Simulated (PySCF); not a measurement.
Computed properties of Al(H)2(F)(NH3) (AlFH5N), SMILES N.[AlH2][F] (of its parts, which are bonded in the computed structure), neutral, multiplicity 1

Al(H)2(F)(NH3) (AlFH5N), SMILES N.[F][AlH2] (of its parts, which are bonded in the computed structure), neutral, multiplicity 1. The structure is a stationary point at B3LYP-D3(BJ)/def2-TZVP. Other conformers were not sampled. All values are computed for the isolated molecule unless a solvent is named; none is compared with measurement here.

**Structure.** The optimised structure has Cs symmetry. All 18 harmonic modes at B3LYP-D3(BJ)/def2-TZVP (PySCF) are real, so it is a minimum.

**Vibrations.** The strongest infrared lines (harmonic, unscaled, degenerate partners summed) lie at 1889 cm⁻¹ (367 km/mol, H 95 %), 823 cm⁻¹ (328 km/mol, H 59 %, Al 27 %, F 12 %), 754 cm⁻¹ (221 km/mol, H 74 %, F 14 %, Al 11 %). The softest mode is at 69 cm⁻¹ and the zero-point energy is 34.5 kcal/mol.

**Electronic structure.** HF/def2-TZVPD (PySCF) places the frontier levels at -10.81 and 1.16 eV, a gap of 11.97 eV, and gives a dipole moment of 5.80 D and a mean polarisability of 36.7 bohr³.

**Excitations.** TDA-M06-2X/def2-SVPD (PySCF) has S1 at 6.38 eV (194 nm, f = 0.017, weak); the most intense of the 10 singlets computed lies at 8.31 eV (f = 0.34). T1 (TDA) is at 6.21 eV, 0.17 eV under S1. No vertical singlet excitation falls in the visible range (under 3.1 eV).

**NMR.** GIAO shifts at HF/pcSseg-2 (PySCF) (non-relativistic, atoms alike by connectivity averaged): ¹H from 2.4 to 4.0 ppm against TMS; ¹⁹F at -162.8 ppm against CFCl3.
